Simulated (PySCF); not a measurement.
H2Be, charge +1, doublet, at a GFN2-xTB geometry (such geometries of metal compounds can be far from the true shape) (a state made from the parent by changing its charge; the spin is typed, not shown lowest).

PySCF was given this input:
```python
from pyscf import gto, scf, dft

mol = gto.Mole()
mol.atom = '''
    Be    0.00000000    0.00000000    0.00000000
    H     0.00000000    0.00000000    1.36263112
    H    -0.00000000   -0.00000000   -1.36263112
'''
mol.basis = 'def2-svp'
mol.charge = 1
mol.spin = 1
mol.verbose = 3
mol.build()

mf = dft.UKS(mol)
mf.xc = 'camb3lyp'
mf.kernel()
```

Problem. Estimate the nuclear repulsion energy that CAMB3LYP/def2-SVP (PySCF) returns for this input.

Solution. 3.3010 Eh

Problem. Estimate the total energy that CAMB3LYP/def2-SVP returns for this input.

Solution. -15.437919 Ha

Problem. What is the computed <S^2> (CAMB3LYP/def2-SVP)?

Solution. 0.771

Problem. Give the number of basis functions at the level CAMB3LYP/def2-SVP.

Solution. 19

Problem. What HOMO energy does CAMB3LYP/def2-SVP give?

Solution. -18.62 eV

Problem. Estimate the Mulliken (on the basis functions themselves) charges in atom order that CAMB3LYP/def2-SVP returns for this input.

Solution. Be1 0.67, H2 0.16, H3 0.16

These values belong to the state on which the SCF converged, which isn't shown to be the lowest.
